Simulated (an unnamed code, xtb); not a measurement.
One start relaxed at several levels (xtb for GFN2-xTB, else the unnamed code in def2-TZVP; correlated levels with the program's default frozen cores; the unnamed code runs unrestricted): AlF2, start shape: bent 90.

```xyz
3

Al    -0.2577    -0.5463    -0.5750
F      0.0628     1.1934    -0.5572
F      0.1949    -0.6471     1.1322
```
Charge 0, spin multiplicity 2.

CCSD(T) started from a stationary point reached with frozen-core MP2/def2-TZVP. Bonds are judged by distance (1.2 times the sum of covalent radii, 1.32 for bridging hydrogen, 1.5 where pieces are held stiffly; atoms across a flat four-ring of two O, N, S or halogen bridges, and doubly bridged s-block atoms, are not joined).

The multiplicity alone is fixed; the levels may sit in different spatial states.

```tsv
level	first stationary point	lowering from it (kcal/mol)	final structure	point group	Al–F bonds (Å)	lowest mode (cm⁻¹)	rough cost (core-s, shared machine)
GFN2-xTB	minimum	0.0	same bonds, bent, 138°	C2v	1.664	113	-
MP2	minimum	0.0	same bonds, bent, 119°	C2v	1.652	243	80
CCSD(T)	minimum	0.0	same bonds, bent, 119°	C2v	1.648	242	1000 (from a pre-relaxed start)
```

GFN2-xTB: This xTB method has no spin polarisation; the multiplicity only sets the occupations.
MP2, CCSD(T): At the end point <S²> of the reference = 0.75.
